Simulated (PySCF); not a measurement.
Someone meant to run M06L/3-21G (PySCF) on C$_{6}$H$_{4}$Cl (SMILES Clc1cc[c]cc1), doublet, geometry from GFN2-xTB.

PySCF was given this input:
```python
from pyscf import gto, scf, dft

mol = gto.M(
    atom='''
Cl   -1.23158168    1.78779842    0.11037424
C    -0.24903294    0.36150318    0.02231831
C    -0.86478632   -0.87848864   -0.02994881
C    -0.07467049   -2.02421734   -0.10069720
C     1.27785936   -1.85497640   -0.11452164
C     1.91899080   -0.65304962   -0.06459062
C     1.13002066    0.49346705    0.00617853
H    -1.94095717   -0.95740572   -0.01614208
H    -0.53509881   -2.99895891   -0.14217376
H     2.99461806   -0.57134804   -0.07824815
H     1.58803999    1.46971016    0.04777049
''',
    basis='3-21g',
    spin=1,
    verbose=5,
)

mf = dft.UKS(mol)
mf.xc = 'm0l'
mf.kernel()
```

What the program printed (banner, timings and long lists left out):

```
                                13.9765           0.458682
                                3.8871            0.601962
[INPUT] 1    0    [2    /1   ]  1.35299           0.219216
                                0.526955          0.822321
[INPUT] 1    0    [1    /1   ]  0.166714             1

nuclear repulsion = 307.085750625627
number of shells = 45
number of NR pGTOs = 129
number of NR cGTOs = 75
basis = 3-21g
ecp = {}

******** <class 'pyscf.dft.uks.UKS'> ********
method = UKS
initial guess = minao
damping factor = 0
level_shift factor = 0
DIIS = <class 'pyscf.scf.diis.CDIIS'>
diis_start_cycle = 1
diis_space = 8
diis_damp = 0
SCF conv_tol = 1e-09
SCF conv_tol_grad = None
SCF max_cycles = 50
direct_scf = True
direct_scf_tol = 1e-13
number electrons alpha = 29  beta = 28
XC library pyscf.dft.libxc version 7.1.2
    S. Lehtola, C. Steigemann, M. J. T. Oliveira, and M. A. L. Marques,  SoftwareX 7, 1–5 (2018)
XC functionals = m0l
Traceback (most recent call last):
  File "input.py", line 24, in <module>
  File "<string>", line 2, in kernel
  File "site-packages/pyscf/scf/hf.py", line 2089, in scf
  File "site-packages/pyscf/dft/uks.py", line 184, in dump_flags
  File "site-packages/pyscf/dft/rks.py", line 367, in dump_flags
  File "site-packages/pyscf/dft/libxc.py", line 301, in xc_reference
  File "site-packages/pyscf/dft/libxc.py", line 1435, in _get_xc
  File "site-packages/pyscf/dft/libxc.py", line 1426, in _get_system_xc
  File "site-packages/pyscf/dft/libxc.py", line 1279, in __init__
  File "site-packages/pyscf/dft/libxc.py", line 686, in parse_xc
  File "site-packages/pyscf/dft/libxc.py", line 637, in parse_token
KeyError: "LibXCFunctional: name 'M0L' not found."
```

Task: What went wrong, and how is it mended?

Result: The functional is misspelt as m0l. The program stops before any SCF cycle: `KeyError: "LibXCFunctional: name 'M0L' not found."`. Mend: type m06l.
```diff
 mf = dft.UKS(mol)
-mf.xc = 'm0l'
+mf.xc = 'm06l'
 mf.kernel()
```
The mended run converges to -687.65980 Eh.
